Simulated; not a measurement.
Computed with an electronic-structure code.

A structure relaxed at PBE0-D4/def2-TZVP, charge 0, multiplicity 1:

```json
{"atom": "F1", "x (Å)": "-0.191", "y (Å)": "-1.502", "z (Å)": "-1.933"}
{"atom": "C2", "x (Å)": "-0.149", "y (Å)": "-0.596", "z (Å)": "-0.944"}
{"atom": "C3", "x (Å)": "-0.674", "y (Å)": "0.629", "z (Å)": "-1.009"}
{"atom": "Sn4", "x (Å)": "-0.019", "y (Å)": "1.033", "z (Å)": "0.967"}
{"atom": "C5", "x (Å)": "0.534", "y (Å)": "-0.975", "z (Å)": "0.332"}
{"atom": "H6", "x (Å)": "-1.198", "y (Å)": "1.058", "z (Å)": "-1.853"}
{"atom": "H7", "x (Å)": "-1.197", "y (Å)": "1.175", "z (Å)": "2.190"}
{"atom": "H8", "x (Å)": "1.239", "y (Å)": "2.164", "z (Å)": "1.180"}
{"atom": "H9", "x (Å)": "1.599", "y (Å)": "-1.180", "z (Å)": "0.216"}
{"atom": "H10", "x (Å)": "0.058", "y (Å)": "-1.806", "z (Å)": "0.855"}
```

(1) Give its formula and SMILES.

(2) Point group (tolerance 0.08 Å, 0.16 Å for H)?

(3) Summarise the bond lengths by kind.

Answers

(1) C3H5FSn, `FC1=[CH][SnH2][CH2]1`.

(2) Cs.

(3) 1 × C–F 1.342 Å; 2 × C–C 1.335 to 1.496 Å; 2 × C–Sn 2.121 to 2.177 Å; 3 × C–H 1.081 to 1.091 Å; 2 × H–Sn 1.704 Å.

Wall-clock time of a run on this molecule (10 atoms): PBE0-D4/def2-TZVP relaxation, 20 s. It ran on 4 threads of Arm Neoverse V2. The host was shared, so the time is rough. The program was a development build.
